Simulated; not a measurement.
Nudged elastic band run: CH9GaN2Si

input.yaml

```yaml
crystal:
  periodic: [false, false, false]
  atoms:
    - { symbol: C, position_ang: [-1.615914, 1.294626, 1.506815] }
    - { symbol: "N", position_ang: [-0.17734, 1.321732, 1.483705] }
    - { symbol: Ga, position_ang: [0.963732, 0.399759, 0.413125] }
    - { symbol: "N", position_ang: [0.1988, -0.730912, -0.816387] }
    - { symbol: Si, position_ang: [1.001941, -1.742399, -1.972428] }
    - { symbol: H, position_ang: [-2.070241, 2.279101, 1.283781] }
    - { symbol: H, position_ang: [-2.025704, 0.959145, 2.478813] }
    - { symbol: H, position_ang: [-2.001444, 0.594808, 0.748363] }
    - { symbol: H, position_ang: [0.22146, 1.952741, 2.169347] }
    - { symbol: H, position_ang: [2.503245, 0.558318, 0.531809] }
    - { symbol: H, position_ang: [-0.817324, -0.765308, -0.822873] }
    - { symbol: H, position_ang: [0.677345, -3.196472, -1.797434] }
    - { symbol: H, position_ang: [2.473323, -1.555976, -1.787043] }
    - { symbol: H, position_ang: [0.655021, -1.398263, -3.390792] }
basis:
  gaussian: { orbitals: def2-SVP }
hamiltonian:
  xc: pbe0
  dispersion: d4
neb:
  order_check: false
  images: 7
  f_tol: 0.03
  max_iterations: 38
  final_atoms:
    - { symbol: C, position_ang: [-1.61502092, 1.25723342, 1.53622651] }
    - { symbol: "N", position_ang: [-0.17608247, 1.24833056, 1.54699489] }
    - { symbol: Ga, position_ang: [0.96519803, 0.3526779, 0.45472281] }
    - { symbol: "N", position_ang: [0.19921219, -0.68423325, -0.85412451] }
    - { symbol: Si, position_ang: [0.99975048, -1.66506434, -2.03743891] }
    - { symbol: H, position_ang: [-1.9990634, 0.60960452, 0.73178186] }
    - { symbol: H, position_ang: [-2.04017617, 2.26365843, 1.3575514] }
    - { symbol: H, position_ang: [-2.05648435, 0.8798511, 2.47866775] }
    - { symbol: H, position_ang: [0.22292964, 1.82943687, 2.27520034] }
    - { symbol: H, position_ang: [2.50515737, 0.45808689, 0.61841938] }
    - { symbol: H, position_ang: [-0.81692096, -0.68396181, -0.88810183] }
    - { symbol: H, position_ang: [0.62960118, -3.11533608, -1.93755965] }
    - { symbol: H, position_ang: [2.47089264, -1.53411571, -1.80796244] }
    - { symbol: H, position_ang: [0.69790674, -1.2452685, -3.44557658] }
  initial_path:
    images:
      - { positions_ang: [[-1.615914, 1.294626, 1.506815], [-0.17734, 1.321732, 1.483705], [0.963732, 0.399759, 0.413125], [0.1988, -0.730912, -0.816387], [1.001941, -1.742399, -1.972428], [-2.070241, 2.279101, 1.283781], [-2.025704, 0.959145, 2.478813], [-2.001444, 0.594808, 0.748363], [0.22146, 1.952741, 2.169347], [2.503245, 0.558318, 0.531809], [-0.817324, -0.765308, -0.822873], [0.677345, -3.196472, -1.797434], [2.473323, -1.555976, -1.787043], [0.655021, -1.398263, -3.390792]] }
      - { positions_ang: [[-1.54285497, 1.16551327, 1.47737889], [-0.12315393, 1.14907988, 1.52616355], [0.98934916, 0.52798352, 0.2273508], [0.35034732, -0.45191179, -0.98145068], [0.94121556, -1.66159515, -1.84162475], [-1.92286492, 1.96544574, 1.02490896], [-1.95732357, 1.13231417, 2.34159028], [-1.9722512, 0.41393757, 0.95514129], [0.20961882, 1.38232948, 2.13901189], [2.27954974, 0.78682122, 0.4844001], [-0.67866381, -0.41021966, -1.03389883], [0.47126608, -2.86886757, -1.44166225], [2.37260183, -1.62857463, -1.62517202], [0.57006389, -1.53135606, -3.22333622]] }
      - { positions_ang: [[-1.46979593, 1.03640054, 1.44794278], [-0.06896786, 0.97642776, 1.5686221], [1.01496632, 0.65620805, 0.04157659], [0.50189463, -0.17291158, -1.14651437], [0.88049012, -1.5807913, -1.7108215], [-1.77548884, 1.65179049, 0.76603691], [-1.88894314, 1.30548334, 2.20436755], [-1.9430584, 0.23306714, 1.16191958], [0.19777764, 0.81191796, 2.10867679], [2.05585448, 1.01532444, 0.43699121], [-0.54000362, -0.05513132, -1.24492467], [0.26518715, -2.54126314, -1.0858905], [2.27188065, -1.70117326, -1.46330105], [0.48510679, -1.66444912, -3.05588043]] }
      - { positions_ang: [[-1.3967369, 0.9072878, 1.41850667], [-0.01478179, 0.80377564, 1.61108065], [1.04058349, 0.78443257, -0.14419761], [0.65344195, 0.10608863, -1.31157805], [0.81976468, -1.49998745, -1.58001825], [-1.62811276, 1.33813523, 0.50716487], [-1.82056272, 1.47865252, 2.06714483], [-1.91386559, 0.05219672, 1.36869787], [0.18593646, 0.24150644, 2.07834168], [1.83215922, 1.24382765, 0.38958231], [-0.40134343, 0.29995702, -1.4559505], [0.05910823, -2.21365872, -0.73011874], [2.17115948, -1.77377189, -1.30143007], [0.40014968, -1.79754217, -2.88842465]] }
      - { positions_ang: [[-1.32367787, 0.77817507, 1.38907056], [0.03940428, 0.63112353, 1.6535392], [1.06620065, 0.91265709, -0.32997181], [0.80498926, 0.38508884, -1.47664174], [0.75903923, -1.4191836, -1.44921499], [-1.48073668, 1.02447998, 0.24829282], [-1.75218229, 1.65182169, 1.92992211], [-1.88467279, -0.12867371, 1.57547615], [0.17409528, -0.32890508, 2.04800658], [1.60846396, 1.47233087, 0.34217341], [-0.26268324, 0.65504536, -1.66697633], [-0.14697069, -1.88605429, -0.37434699], [2.07043831, -1.84637052, -1.13955909], [0.31519258, -1.93063523, -2.72096887]] }
      - { positions_ang: [[-1.39651363, 0.89793966, 1.42585955], [-0.01446741, 0.78542528, 1.62690312], [1.04094999, 0.77266229, -0.13379816], [0.65354499, 0.11775832, -1.32101243], [0.81921705, -1.48065379, -1.59627097], [-1.61031836, 0.92076111, 0.36916508], [-1.82418076, 1.80478087, 1.78682943], [-1.92762568, 0.12345749, 1.80127405], [0.18630387, 0.21068041, 2.10480502], [1.83263731, 1.21876988, 0.4112349], [-0.40124267, 0.32029357, -1.47225771], [0.04717228, -2.19337474, -0.76515016], [2.17055189, -1.76830681, -1.30665993], [0.41087112, -1.75929355, -2.9021208]] }
      - { positions_ang: [[-1.46934939, 1.01770424, 1.46264854], [-0.06833909, 0.93972704, 1.60026704], [1.01569934, 0.6326675, 0.0623755], [0.50210073, -0.1495722, -1.16538312], [0.87939486, -1.54212397, -1.74332695], [-1.73990004, 0.81704225, 0.49003734], [-1.89617923, 1.95774006, 1.64373675], [-1.97057857, 0.3755887, 2.02707195], [0.19851246, 0.75026589, 2.16160346], [2.05681066, 0.96520888, 0.48029639], [-0.5398021, -0.01445823, -1.27753908], [0.24131524, -2.50069519, -1.15595332], [2.27066548, -1.69024311, -1.47376077], [0.50654966, -1.58795186, -3.08327273]] }
      - { positions_ang: [[-1.54218516, 1.13746883, 1.49943753], [-0.12221078, 1.0940288, 1.57363097], [0.99044869, 0.4926727, 0.25854915], [0.35065646, -0.41690273, -1.00975381], [0.93957267, -1.60359416, -1.89038293], [-1.86948172, 0.71332339, 0.6109096], [-1.9681777, 2.11069925, 1.50064407], [-2.01353146, 0.6277199, 2.25286985], [0.21072105, 1.28985138, 2.2184019], [2.28098401, 0.71164789, 0.54935789], [-0.67836153, -0.34921002, -1.08282046], [0.43545821, -2.80801563, -1.54675649], [2.37077906, -1.61217941, -1.6408616], [0.6022282, -1.41661018, -3.26442465]] }
      - { positions_ang: [[-1.61502092, 1.25723342, 1.53622651], [-0.17608247, 1.24833056, 1.54699489], [0.96519803, 0.3526779, 0.45472281], [0.19921219, -0.68423325, -0.85412451], [0.99975048, -1.66506434, -2.03743891], [-1.9990634, 0.60960452, 0.73178186], [-2.04017617, 2.26365843, 1.3575514], [-2.05648435, 0.8798511, 2.47866775], [0.22292964, 1.82943687, 2.27520034], [2.50515737, 0.45808689, 0.61841938], [-0.81692096, -0.68396181, -0.88810183], [0.62960118, -3.11533608, -1.93755965], [2.47089264, -1.53411571, -1.80796244], [0.69790674, -1.2452685, -3.44557658]] }
```

Run as:

```bash
$ dft run input.yaml --threads 2 --pin off --max-ram 3072MiB --backend cpu --events-out ev --progress --plain --runs-dir out
```

Output, in part (warnings, iteration lines, the closing report on the highest movable image, with atoms numbered from 0):

```
NEB end point (image 0): max|allowed force component| = 8.176e-3 eV/Å (the criterion of neb.relax_end_points is 1.000e-2)
NEB end point (image 8): max|allowed force component| = 1.172e-2 eV/Å (the criterion of neb.relax_end_points is 1.000e-2)
NEB iter   1: max|band force component| = 6.639e1 eV/Å  barrier→ = 17.2440 eV  barrier← = 17.2440 eV  Δτ_max = 0.2000 Å  (255 SCF iters)
NEB iter   2: max|band force component| = 1.696e1 eV/Å  barrier→ = 7.5228 eV  barrier← = 7.5228 eV  Δτ_max = 0.1983 Å  (232 SCF iters)
NEB iter   3: max|band force component| = 7.974e0 eV/Å  barrier→ = 3.4739 eV  barrier← = 3.4739 eV  Δτ_max = 0.2000 Å  (214 SCF iters)
NEB iter   4: max|band force component| = 3.187e0 eV/Å  barrier→ = 1.7860 eV  barrier← = 1.7860 eV  Δτ_max = 0.1989 Å  (212 SCF iters)
NEB iter   5: max|band force component| = 1.388e0 eV/Å  barrier→ = 1.0963 eV  barrier← = 1.0963 eV  Δτ_max = 0.2000 Å  (200 SCF iters)
NEB iter   6: max|band force component| = 8.064e-1 eV/Å  barrier→ = 0.8146 eV  barrier← = 0.8146 eV  Δτ_max = 0.1997 Å  (197 SCF iters)
NEB iter   7: max|band force component| = 1.037e0 eV/Å  barrier→ = 0.7219 eV  barrier← = 0.7219 eV  Δτ_max = 0.0999 Å  (196 SCF iters)
NEB iter   8: max|band force component| = 1.087e0 eV/Å  barrier→ = 0.7031 eV  barrier← = 0.7032 eV  Δτ_max = 0.2000 Å  (188 SCF iters)
NEB iter   9: max|band force component| = 1.292e0 eV/Å  barrier→ = 0.6574 eV  barrier← = 0.6574 eV  Δτ_max = 0.1999 Å  (198 SCF iters)
NEB iter  10: max|band force component| = 1.661e0 eV/Å  barrier→ = 0.6517 eV  barrier← = 0.6517 eV  Δτ_max = 0.1999 Å  (196 SCF iters)
NEB iter  11: max|band force component| = 1.781e0 eV/Å  barrier→ = 0.6169 eV  barrier← = 0.6169 eV  Δτ_max = 0.1861 Å  (196 SCF iters)
NEB iter  12: max|band force component| = 1.856e0 eV/Å  barrier→ = 0.5057 eV  barrier← = 0.5057 eV  Δτ_max = 0.1934 Å  (190 SCF iters)
NEB iter  13: max|band force component| = 1.731e0 eV/Å  barrier→ = 0.3983 eV  barrier← = 0.3983 eV  Δτ_max = 0.1986 Å  (192 SCF iters)
NEB iter  14: max|band force component| = 2.061e0 eV/Å  barrier→ = 0.4414 eV  barrier← = 0.4414 eV  Δτ_max = 0.1867 Å  (195 SCF iters)
NEB iter  15: max|band force component| = 2.182e0 eV/Å  barrier→ = 0.4230 eV  barrier← = 0.4230 eV  Δτ_max = 0.1995 Å  (193 SCF iters)
NEB iter  16: max|band force component| = 2.745e0 eV/Å  barrier→ = 0.4326 eV  barrier← = 0.4326 eV  Δτ_max = 0.1993 Å  (188 SCF iters)
NEB iter  17: max|band force component| = 3.326e0 eV/Å  barrier→ = 0.4998 eV  barrier← = 0.4999 eV  Δτ_max = 0.2000 Å  (197 SCF iters)
NEB iter  18: max|band force component| = 3.342e0 eV/Å  barrier→ = 0.4125 eV  barrier← = 0.4125 eV  Δτ_max = 0.1914 Å  (190 SCF iters)
NEB iter  19: max|band force component| = 3.602e0 eV/Å  barrier→ = 0.3729 eV  barrier← = 0.3729 eV  Δτ_max = 0.2000 Å  (189 SCF iters)
NEB iter  20: max|band force component| = 3.914e0 eV/Å  barrier→ = 0.3558 eV  barrier← = 0.3558 eV  Δτ_max = 0.2000 Å  (187 SCF iters)
NEB iter  21: max|band force component| = 3.410e0 eV/Å  barrier→ = 0.2893 eV  barrier← = 0.2893 eV  Δτ_max = 0.1998 Å  (188 SCF iters)
NEB iter  22: max|band force component| = 3.045e0 eV/Å  barrier→ = 0.2833 eV  barrier← = 0.2833 eV  Δτ_max = 0.2000 Å  (193 SCF iters)
NEB iter  23: max|band force component| = 1.950e0 eV/Å  barrier→ = 0.2488 eV  barrier← = 0.2488 eV  Δτ_max = 0.1988 Å  (192 SCF iters)
NEB iter  24: max|band force component| = 1.524e0 eV/Å  barrier→ = 0.2091 eV  barrier← = 0.2091 eV  Δτ_max = 0.1987 Å  (193 SCF iters)
NEB iter  25: max|band force component| = 1.234e0 eV/Å  barrier→ = 0.1496 eV  barrier← = 0.1496 eV  Δτ_max = 0.2000 Å  (193 SCF iters)
NEB iter  26: max|band force component| = 1.168e0 eV/Å  barrier→ = 0.1461 eV  barrier← = 0.1461 eV  Δτ_max = 0.2000 Å  (193 SCF iters)
NEB iter  27: max|band force component| = 7.267e-1 eV/Å  barrier→ = 0.0915 eV  barrier← = 0.0916 eV  Δτ_max = 0.1963 Å  (197 SCF iters)
NEB iter  28: max|band force component| = 2.682e-1 eV/Å  barrier→ = 0.0746 eV  barrier← = 0.0746 eV  CI = image 2  Δτ_max = 0.1988 Å  (187 SCF iters)
NEB iter  29: max|band force component| = 1.717e-1 eV/Å  barrier→ = 0.0665 eV  barrier← = 0.0665 eV  CI = image 2  Δτ_max = 0.0997 Å  (188 SCF iters)
NEB iter  30: max|band force component| = 1.118e-1 eV/Å  barrier→ = 0.0592 eV  barrier← = 0.0592 eV  CI = image 2  Δτ_max = 0.1986 Å  (184 SCF iters)
NEB iter  31: max|band force component| = 6.049e-1 eV/Å  barrier→ = 0.0538 eV  barrier← = 0.0538 eV  CI = image 4  Δτ_max = 0.0999 Å  (189 SCF iters)
NEB iter  32: max|band force component| = 1.598e-1 eV/Å  barrier→ = 0.0514 eV  barrier← = 0.0514 eV  CI = image 4  Δτ_max = 0.1314 Å  (187 SCF iters)
NEB iter  33: max|band force component| = 9.621e-2 eV/Å  barrier→ = 0.0497 eV  barrier← = 0.0497 eV  CI = image 4  Δτ_max = 0.0691 Å  (181 SCF iters)
NEB iter  34: max|band force component| = 5.465e-2 eV/Å  barrier→ = 0.0490 eV  barrier← = 0.0490 eV  CI = image 4  Δτ_max = 0.0473 Å  (176 SCF iters)
NEB iter  35: max|band force component| = 4.307e-2 eV/Å  barrier→ = 0.0484 eV  barrier← = 0.0484 eV  CI = image 4  Δτ_max = 0.0370 Å  (178 SCF iters)
NEB iter  36: max|band force component| = 3.332e-2 eV/Å  barrier→ = 0.0481 eV  barrier← = 0.0481 eV  CI = image 4  Δτ_max = 0.0255 Å  (178 SCF iters)
NEB iter  37: max|band force component| = 2.178e-2 eV/Å  barrier→ = 0.0480 eV  barrier← = 0.0480 eV  CI = image 4  Δτ_max = 0.0000 Å  (370 SCF iters)
Total energy: -64393.38658992 eV, -2366.4133097746 hartree
Atom 0 at    -1.640894     1.198020     1.464231 Å, force     0.001603    -0.003888    -0.002586 eV/Å
Atom 1 at    -0.200559     1.242498     1.557715 Å, force    -0.011227    -0.000512     0.000488 eV/Å
Atom 2 at     0.992294     0.372663     0.498982 Å, force     0.000527     0.000130     0.004571 eV/Å
Atom 3 at     0.233444    -0.667339    -0.811911 Å, force     0.001728    -0.009922    -0.013987 eV/Å
Atom 4 at     1.025510    -1.630427    -2.015350 Å, force    -0.006730     0.010321    -0.004161 eV/Å
Atom 5 at    -2.022101     1.568988     0.493918 Å, force    -0.000028     0.000985     0.000283 eV/Å
Atom 6 at    -2.106243     1.825677     2.239873 Å, force     0.000515     0.001692     0.001053 eV/Å
Atom 7 at    -2.051282     0.179552     1.601567 Å, force     0.002775     0.000237     0.000383 eV/Å
Atom 8 at     0.144748     1.832318     2.303064 Å, force     0.004957     0.000628    -0.000658 eV/Å
Atom 9 at     2.528695     0.490661     0.679584 Å, force    -0.000330     0.000613    -0.000814 eV/Å
Atom 10 at    -0.783394    -0.672498    -0.832864 Å, force     0.001062     0.005375     0.007468 eV/Å
Atom 11 at     0.683845    -3.087568    -1.916602 Å, force     0.003878    -0.001736     0.004424 eV/Å
Atom 12 at     2.498683    -1.471750    -1.819198 Å, force    -0.000097    -0.004571     0.003436 eV/Å
Atom 13 at     0.684155    -1.209893    -3.414208 Å, force     0.001367     0.000649     0.000100 eV/Å
Dipole moment:    -0.260291     0.220264     0.270794 e Å
```

It converged. A vibrational analysis at the climbing image gives one clearly imaginary mode, 180i cm⁻¹: a first-order saddle point.

Final band (atoms are numbered from 1 in the order of the input):

```
image  path coordinate (Å)  energy (kcal/mol)  dihedral H7–C1–N2–Ga3 (°)
    0                 0.00                0.0                        119
    1                 0.46                0.1                        134
    2                 0.91                0.4                        150
    3                 1.37                0.9                        166
    4                 1.82                1.1                        180
    5                 2.29                0.8                       -165
    6                 2.76                0.4                       -149
    7                 3.23                0.1                       -133
    8                 3.70                0.0                       -119
```

Run time: 23 min on 2 threads of Arm Neoverse V1, with other jobs on the host, peak memory 0.42 GiB.
